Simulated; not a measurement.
Values are calculated unless marked as measured or tabulated.
Task: Coulomb parameter of the 4d shell of the rhodium ion Rh2+ in the model configuration [Kr] 4d6 5s1, as a second difference U = [E(n + 0.25) + E(n - 0.25) - 2 E(n)] / (0.25)^2 with all orbitals relaxed. "Bare": the charge of the atom changes with n. "Screened": the 5s shell takes up the change at fixed total charge, which measures U(4d,4d) + U(5s,5s) - 2 U(4d,5s). Code: a radial shooting solver on a logarithmic mesh with Libxc functionals. Model: scalar-relativistic Kohn-Sham, r2SCAN, spin-unpolarised, spherical densities, finite nucleus; meta-GGA in the generalised Kohn-Sham scheme; Fermi nuclear charge, rms radius 4.4945 fm. Estimate both.

Result: U(bare) = 13.465 eV, U(screened by 5s) = 1.667 eV, against the Slater integral F0(4d,4d) = 17.722 eV with frozen orbitals.

Run times: 5 timed runs behind this needed 0.15 to 0.16 s of wall time each (median 0.16 s), on one thread (processor not recorded).
